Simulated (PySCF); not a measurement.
Si(H)(Cl)(Br)(vinyl) (C2H4BrClSi), SMILES Cl[SiH](Br)C=C. Atoms are numbered in the order given.

```xyz
9

Si    -0.0964    -0.1882    -0.8311
Cl     0.8374     1.5216    -1.5617
Br     0.6605    -0.6518     1.2243
C     -1.9371     0.1002    -0.7837
C     -2.7026     0.0007     0.3200
H      0.3045    -1.3181    -1.7270
H     -2.4099     0.3764    -1.7455
H     -2.2693    -0.2646     1.2999
H     -3.7904     0.1826     0.2905
```

The structure is a stationary point at PBE-D3(BJ)/def2-SVP. Other conformers were not sampled.

The numbers are results of HF/def2-TZVP (PySCF), not measurements.

ESP charges are fitted to the potential on shells at 1.4 to 2.0 van der Waals radii. Atomic charges (e):

```
atom    IAO  ESP fit  Mulliken  meta-Löwdin
----  -----  -------  --------  -----------
Si1    1.07     0.19      0.75         0.96
Cl2   -0.36    -0.13     -0.31        -0.34
Br3   -0.29    -0.11     -0.28        -0.30
C4    -0.48    -0.16     -0.38        -0.40
C5    -0.21    -0.37     -0.21        -0.15
H6    -0.16     0.02     -0.02        -0.13
H7     0.15     0.17      0.14         0.12
H8     0.15     0.20      0.16         0.12
H9     0.15     0.19      0.14         0.12
```

Computed Mayer and Wiberg (Löwdin basis) orders of the bonds:
| bond | Mayer | Wiberg |
|---|---|---|
| Si1–Cl2 | 1.07 | 1.74 |
| Si1–Br3 | 1.06 | 1.68 |
| Si1–C4 | 1.02 | 1.13 |
| C4–C5 | 1.91 | 2.20 |
| Si1–H6 | 0.97 | 0.92 |
| C4–H7 | 0.95 | 0.84 |
| C5–H8 | 0.96 | 0.89 |
| C5–H9 | 0.97 | 0.90 |
